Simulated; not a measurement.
Reaction (formal exchange of groups at a B–O bond): `CC(C)OB(O)Cl` + `C=CCF` → `OB(Cl)CF` + `C=COC(C)C`

Isolated molecules relaxed with PBE0-D4/def2-TZVP; ΔE leaves out vibrations. CCSD(T)/CBS is the MP2 limit (def2-TZVPP, def2-QZVPP) plus CCSD(T) − MP2 in def2-TZVPP, frozen cores. This one scheme is used for every species. DFT in def2-TZVPP. B3LYP here is the variant with VWN-RPA as its local correlation; programs differ in this. Each species was taken in one conformer, which may not be the lowest.

**Question.** Is it downhill or uphill in electronic energy at CCSD(T)/CBS, and by how much? (Estimate.)

**Answer.** The calculation gave: Uphill: ΔE = +40.3 kcal/mol.

**Question.** What do these levels give: B3LYP-D4, ωB97M-V, B2PLYP, PBE, r2SCAN, B3LYP, MP2/def2-TZVPP, CCSD/def2-TZVPP, CCSD(T)/def2-TZVPP, HF/def2-QZVPP, MP2/def2-QZVPP, MP2/CBS(def2)? (Best estimate.)

**Answer.** The calculation gave: B3LYP-D4 38.8, ωB97M-V 39.3, B2PLYP 39.7, PBE 36.1, r2SCAN 38.3, B3LYP 39.0, MP2/def2-TZVPP 40.8, CCSD/def2-TZVPP 40.9, CCSD(T)/def2-TZVPP 40.2, HF/def2-QZVPP 43.4, MP2/def2-QZVPP 40.8, MP2/CBS(def2) 40.8 kcal/mol.

Largest T1 diagnostic among the species: 0.012.

In def2-TZVPP, CCSD(T) changes the Hartree–Fock value by −3.2 kcal/mol (the triples alone add −0.7 kcal/mol) and MP2 changes it by −2.7 kcal/mol. From PBE to PBE0 (25 % exact exchange), in def2-TZVPP and without D4, ΔE moves by +1.9 kcal/mol.

Wall times of runs on species here (8 to 16 atoms): PBE0-D4/def2-TZVPP single point (4 runs), 2.1 to 4.3 s each on 2 threads, plus one NVIDIA H100 GPU for 2 of the runs; PBE0-D4/def2-TZVP vibrational analysis (3 runs), 89 s to 2.5 min each on 2 threads, plus one NVIDIA H100 GPU for one of the runs. They ran on AMD EPYC 7R13 or Arm Neoverse V2. The hosts and some GPUs were shared, so the times are rough. The program was a development build.
